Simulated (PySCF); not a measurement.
Here is a job for PySCF on Ge(Cl)2(SH)2, with one S–H bond (atoms 3 and 7) stretched to 2.4 times its length.
```python
from pyscf import gto, scf, mcscf
import numpy

mol = gto.M(
    atom='''
S     0.181902    1.763168   -1.379021
Ge   -0.021538   -0.010410    0.006260
S     1.995381   -0.710813    0.746154
Cl   -1.014597   -1.561055   -1.067349
Cl   -1.198989    0.491154    1.710768
H     0.964861    2.430739   -0.537321
H     3.251569   -0.797594   -2.185253
''',
    basis='sto-3g',
    charge=0,
    spin=0,
    verbose=3,
)

mf = scf.RHF(mol)
mf.kernel()
mc = mcscf.CASSCF(mf, 5, 4)
mc.kernel()
occ = numpy.linalg.eigvalsh(mc.fcisolver.make_rdm1(mc.ci, mc.ncas, mc.nelecas))[::-1]
ss = mc.fcisolver.spin_square(mc.ci, mc.ncas, mc.nelecas)[0]
print('natural occupations', occ.round(4), ' <S^2>', round(ss, 4))
```

Problem. What does this run give for the number of basis functions, SCF-reference Mulliken (on the basis functions themselves) charges in atom order, SCF-reference dipole moment, SCF-reference HOMO energy?

Solution. 
```
Quantity                                                                                                                                        Value
--------------------------------------------------------------------------------  -------------------------------------------------------------------
number of basis functions                                                                                                                          56
SCF-reference Mulliken (on the basis functions themselves) charges in atom order  S1 0.01, Ge2 0.68, S3 0.01, Cl4 -0.35, Cl5 -0.35, H6 -0.02, H7 0.02
SCF-reference dipole moment                                                                                                                    3.65 D
SCF-reference HOMO energy                                                                                                                    -5.74 eV
```
The charges, dipole moment and HOMO energy are those of the closed-shell RHF reference, which describes the stretched bond poorly: CASSCF gives two natural occupations near one (1.12 and 0.88).

Problem. Roughly what does it cost on one core?

Solution. around 13 core-seconds (rough).
